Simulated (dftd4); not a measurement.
C3H6Cl, charge +1, singlet, geometry from GFN2-xTB (a state made from the parent by changing its charge); D4 for hf in dftd4 4.2.0.

Input for dftd4:
```
$ dftd4 mol.xyz --func hf --charge 1 --json dftd4.json --noedisp --property

# file mol.xyz
10

C     -1.07175812     0.22592028    -1.22993607
C      0.05452937     0.08696644    -0.32398934
C      1.41248998     0.31471623    -0.78567211
Cl    -0.21158326    -0.33507559     1.24940613
H     -1.38008408     1.28080775    -1.23721118
H     -0.79585246    -0.00096702    -2.26031663
H     -1.94708572    -0.34181909    -0.91872643
H      1.80922614    -0.63456906    -1.17219178
H      2.09125907     0.61704149     0.01054638
H      1.44788511     1.01017346    -1.62441962
```

### Question
Write the output that dftd4 gives for this input, abridged.

### Answer

```
                    ____  _____ _____     ____  _  _
      -------------|  _ \|  ___|_   _|---|  _ \| || |------------
     |             | | | | |_    | | ___ | | | | || |_           |
     |             | |_| |  _|   | ||___|| |_| |__   _|          |
     |             |____/|_|     |_|     |____/   |_|            |
     |             ===================================           |
     |            E. Caldeweyher, S. Ehlert & S. Grimme          |
     |          Mulliken Center for Theoretical Chemistry        |
     |                    University of Bonn                     |
      -----------------------------------------------------------

Rational (Becke-Johnson) damping: hf-D4-ATM
---------------------
  s6         1.0000
  s8         1.6168
  s9         1.0000
  a1         0.4496
  a2         3.3574
 alp        16.0000
--------------------

Atomic data, radii in Ångström:
------------------------------------------------------
   Z          R(cov)      r4/r2   hardness         EN
------------------------------------------------------
   6 C        1.0000     1.6431     0.4220     2.5500
  17 Cl       1.3200     1.9735     0.4312     3.1600
   1 H        0.4267     1.0622     0.4726     2.2000
------------------------------------------------------

Atomic reference systems (in atomic units):
----------------------------------------------------------------------------
   Z        #      CN     q+Z       C6(AA)   #      CN     q+Z       C6(AA)
----------------------------------------------------------------------------
   6 C      1  0.0000  6.0000      49.3833   2  0.9189  5.8288      52.1688
            3  1.9079  5.8579      35.6972   4  2.8312  5.7775      35.8445
            5  3.7487  5.7435      28.6317   6  2.9183  5.8956      32.2504
            7  0.8556  6.2103      25.6194
  17 Cl     1  0.0000 17.0000      92.6806   2  0.8444 16.8495     101.8771
   1 H      1  0.0000  1.0000       7.6362   2  0.8942  1.0000       3.0374
----------------------------------------------------------------------------

Atomic properties (in atomic units):
----------------------------------------------------------------------------
     #    Z              CN          q      C6(AA)        C8(AA)   alpha(0)
----------------------------------------------------------------------------
     1    6 C        3.7973    -0.1045     25.1794      728.2320     7.2321
     2    6 C        2.8509     0.0238     28.9735      837.9629     8.7940
     3    6 C        3.7973    -0.1047     25.1831      728.3398     7.2326
     4   17 Cl       0.9790     0.0697     95.2484     3974.1036    14.9190
     5    1 H        0.9233     0.1847      1.1794       14.2570     1.6983
     6    1 H        0.9245     0.1767      1.2249       14.8070     1.7308
     7    1 H        0.9247     0.1964      1.1169       13.5017     1.6527
     8    1 H        0.9233     0.1852      1.1771       14.2293     1.6967
     9    1 H        0.9246     0.1962      1.1181       13.5162     1.6536
    10    1 H        0.9245     0.1765      1.2258       14.8181     1.7314
----------------------------------------------------------------------------

Molecular properties (in atomic units):
----------------------------------------
 molecular C6                1001.7208
 molecular C8               28366.6242
----------------------------------------

Dispersion energy:      -2.1687976530528E-02 Eh

[Info] JSON dump of results written to 'dftd4.json'
```
